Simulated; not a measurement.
CH6OSSn, singlet: at a first-order saddle point.

The input file, in.yaml:

```yaml
crystal:
  periodic: [false, false, false]
  atoms:
    - {symbol: Sn, position_ang: [-1.505146, 0.635845, 0.270820]}
    - {symbol: O, position_ang: [0.506543, 0.079204, 0.543103]}
    - {symbol: C, position_ang: [1.152202, -0.925707, -0.218098]}
    - {symbol: S, position_ang: [-0.359772, 2.536004, -0.371548]}
    - {symbol: H, position_ang: [0.589064, 1.265493, 0.094493]}
    - {symbol: H, position_ang: [-2.263239, 0.474500, 1.789352]}
    - {symbol: H, position_ang: [-2.114586, -0.483040, -0.870296]}
    - {symbol: H, position_ang: [2.227951, -0.865638, -0.040042]}
    - {symbol: H, position_ang: [0.963211, -0.803314, -1.291172]}
    - {symbol: H, position_ang: [0.803773, -1.913446, 0.093289]}
basis:
  gaussian: {orbitals: def2-TZVPP}
hamiltonian: {xc: {name: B97M-V}}
```

Command:

```bash
dft run in.yaml --threads 8 --pin off --events-out ev --progress --plain --max-ram 19148MiB
```

What the program printed:

```
Functional definition: B97M-V
  name "B97M-V"
  cite "Mardirossian & Head-Gordon, J. Chem. Phys. 142, 074111 (2015) doi:10.1063/1.4907719"
  cite "Becke, J. Chem. Phys. 107, 8554 (1997) doi:10.1063/1.475007"
  cite "Vydrov & Van Voorhis, J. Chem. Phys. 133, 244103 (2010) doi:10.1063/1.3521275"
  # Of w^i u^j: cxij and so on, Table III.
  parameter cx00 = 1.000
  parameter cx01 = 1.308
  parameter cx02 = 1.901
  parameter cx10 = 0.416
  parameter cx11 = 3.070
  parameter css00 = 1.000
  parameter css02 = -1.855
  parameter css10 = -5.668
  parameter css32 = -20.497
  parameter css42 = -20.364
  parameter cos00 = 1.000
  parameter cos01 = 1.573
  parameter cos03 = -6.298
  parameter cos10 = 2.535
  parameter cos32 = -6.427
  parameter b = 6.0
  parameter c = 0.01
  gx(w, u) = cx00 + cx01*u + cx02*u^2 + (cx10 + cx11*u)*w
  gss(w, u) = css00 + css02*u^2 + css10*w + (css32*w^3 + css42*w^4)*u^2
  gos(w, u) = cos00 + cos01*u + cos03*u^3 + cos10*w + cos32*w^3*u^2
  exchange = spin_sum(e_x_unif_s*gx(b97_w, b97_u_x))
  correlation = spin_sum(e_c_pw_mod_same_spin*gss(b97_w, b97_u_same))
      + integral(e_c_pw_mod_opposite_spin*gos(b97_w_opposite, b97_u_opposite)) + vv10(b, c)
1357 factors; their error is unknown
mean field evaluation 1: about -19839.6096 eV, gradient 5.7e1 eV
mean field evaluation 2: about -19765.6502 eV, gradient 1.6e2 eV
mean field evaluation 4: about -19846.3424 eV, gradient 1.1e1 eV
mean field evaluation 8: about -19846.6708 eV, gradient 3.2e-1 eV
mean field evaluation 16: about -19846.6590 eV, gradient 2.1e-3 eV
mean field -19846.65899597 eV, -729.3512655532 hartree, gradient 1.7e-5 eV, S^2 0.000000; 0 other end points of the search recorded, 0 dependent functions left out
reference -19846.65906729 eV, -729.3512681741 hartree; 29, 29 occupied and 209, 209 virtual orbitals, 1357 factors
Total energy: -19846.65906729 eV, -729.3512681741 hartree
```

The lines “mean field evaluation” count trial sets of orbitals through the whole run, from several starts and some on an approximate energy, so they need not fall steadily or lie above the final value.

Hardware: 8 CPU threads of an Intel Xeon 6975P-C, shared host. Wall time about 3.2 s.
